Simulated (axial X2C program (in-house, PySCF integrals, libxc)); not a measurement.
Spin–orbit effects down a group: molecules with Mg (ions), CCSD

All values come from calculations with an in-house all-electron X2C program for linear molecules (integrals from PySCF), spin-free (one-electron X2C) or two-component (2c: spin–orbit coupling with atomic mean-field Coulomb and Gaunt terms, which also bring small scalar terms), in Dyall basis sets with cores contracted in-house; open shells are unrestricted.

Basis sets: At dyall-cv3z, Br dyall-cv3z, Cl dyall-av3z, F dyall-av3z, I dyall-cv3z, Mg dyall-cv3z. Frozen shells (counts by l): MgF⁺ Mg 2s1p, F 1s, 8 electrons correlated; MgCl⁺ Cl 2s1p, Mg 2s1p, 8 electrons correlated; MgBr⁺ Br 3s2p1d, Mg 2s1p, 8 electrons correlated; MgI⁺ I 4s3p2d, Mg 2s1p, 8 electrons correlated; MgAt⁺ At 5s4p3d1f, Mg 2s1p, 8 electrons correlated. Coupled cluster in natural virtuals with an MP2 remainder. Where the outer core of a metal is frozen, bonds come out longer and ionisation energies lower.

| molecule | spin-free state | Re (Å) | ωe (cm⁻¹) | De (eV) | 2c state | Re 2c (Å) | ωe 2c (cm⁻¹) | De 2c (eV) |
| --- | --- | --- | --- | --- | --- | --- | --- | --- |
| MgF⁺ | M_S = 0, Λ = 0 | 1.696 | 843.7 | 4.29 | Ω = 0 | 1.696 | 843.6 | 4.28 |
| MgCl⁺ | M_S = 0, Λ = 0 | 2.114 | 561.1 | 3.08 | Ω = 0 | 2.115 | 560.9 | 3.05 |
| MgBr⁺ | M_S = 0, Λ = 0 | 2.257 | 453.7 | 2.68 | Ω = 0 | 2.258 | 452.4 | 2.54 |
| MgI⁺ | M_S = 0, Λ = 0 | 2.469 | 384.4 | 2.26 | Ω = 0 | 2.475 | 377.4 | 1.99 |
| MgAt⁺ | M_S = 0, Λ = 0 | 2.555 | 349.4 | 2.10 | Ω = 0 | 2.614 | 299.6 | 1.55 |

Task: Work out the shifts from the spin-free to the two-component result.

Result: 

| molecule | 2c state | ΔRe (Å) | Δωe (cm⁻¹) | ΔDe (eV) |
| --- | --- | --- | --- | --- |
| MgF⁺ | Ω = 0 | 0.000 | -0.1 | -0.01 |
| MgCl⁺ | Ω = 0 | 0.001 | -0.2 | -0.03 |
| MgBr⁺ | Ω = 0 | 0.001 | -1.3 | -0.14 |
| MgI⁺ | Ω = 0 | 0.006 | -7.0 | -0.27 |
| MgAt⁺ | Ω = 0 | 0.059 | -49.8 | -0.55 |

Shifts of one unit in the last digit are rounding.

Fragments in 2c: Mg+ + F, Cl + Mg+, Br + Mg+, I + Mg+, At + Mg+. Each entry is the lowest single determinant of a limited PBE0 search at one distance. De goes to single-determinant-based atoms at the same level (for ions the charge split of lowest energy) and is withheld (n/a) where an atom does not fit its ground term or J level. Main or longest-lived isotopes.

Time and hardware: 10 timed runs behind this (inputs of 2 atoms) took 8.2 to 20 s of wall time each (median 10 s), on one thread of Arm Neoverse V1 or Arm Neoverse V2. The hosts were shared with other jobs.
